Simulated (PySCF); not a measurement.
Substituent chemical shifts

Parent skeleton `[CH2:1]1[CH2:2][CH2:3][GaH:4][CH2:5]1`; one hydrogen on atom 4 is replaced by X. Hydrogens on one atom are averaged.

All values are calculated (PySCF 2.14.0 with density-fitted response routines): PBE0-D3(BJ)/def2-SVP geometry, NMR shieldings at PBE0/pcSseg-1/GIAO. Isolated molecule, averaged over atoms made equivalent by symmetry, fast rotation or ring inversion, relativity neglected, a single conformation.

Scale: $^{13}$C (σref 184.41) and $^{1}$H (σref 31.27) vs TMS; $^{71}$Ga (σref 1710.18) against GaH4- (reference shieldings calculated alike).

Parent (X = H): C1/C2 30.6, C3/C5 17.6, Ga4 725.7, H(C1)/H(C2) 1.70, H(C3)/H(C5) 0.53 ppm. Effects are Δδ = δ(X) − δ(H), positive for deshielding.

**Question.** Give Δδ (ppm) for X = 2-thienyl, N-pyrrolyl, 2-furyl, NHSiH3, OGeH3, F, Cl, SSiH3, NHCH3.

**Answer.** 
```csv
X,SMILES,C1/C2,C3/C5,Ga4,H(C1)/H(C2),H(C3)/H(C5)
2-thienyl,c1cs[c]([Ga]2[CH2]CC[CH2]2)c1,+0.0,-5.3,-76.1,+0.03,+0.08
N-pyrrolyl,c1cc[n]([Ga]2[CH2]CC[CH2]2)c1,-1.4,-9.4,-162.0,+0.04,+0.06
2-furyl,c1co[c]([Ga]2[CH2]CC[CH2]2)c1,+0.0,-5.5,-89.1,+0.00,+0.03
NHSiH3,[SiH3][NH][Ga]1[CH2]CC[CH2]1,-1.1,-9.8,-141.2,-0.10,-0.20
OGeH3,[GeH3][O][Ga]1[CH2]CC[CH2]1,-2.3,-10.1,-187.2,-0.11,-0.28
F,[F][Ga]1[CH2]CC[CH2]1,-3.1,-10.4,-212.5,-0.07,-0.22
Cl,[Cl][Ga]1[CH2]CC[CH2]1,-2.6,-5.4,-98.8,-0.04,-0.07
SSiH3,[SiH3][S][Ga]1[CH2]CC[CH2]1,-1.1,-3.7,-48.3,-0.02,+0.06
NHCH3,C[NH][Ga]1[CH2]CC[CH2]1,-0.7,-11.3,-170.7,-0.14,-0.29
```

**Question.** Which position responds most, and to which substituents?

**Answer.** Ga4: from -212.5 ppm with F to -48.3 ppm with SSiH3.

Cost: 10 timed runs behind this (PBE0/pcSseg-1 NMR shielding; inputs of 14 to 22 atoms) took 14 s to 2.1 min of wall time each (median 46 s), on one thread of various Arm Neoverse processors (where recorded). Some hosts were shared, so the times are rough.
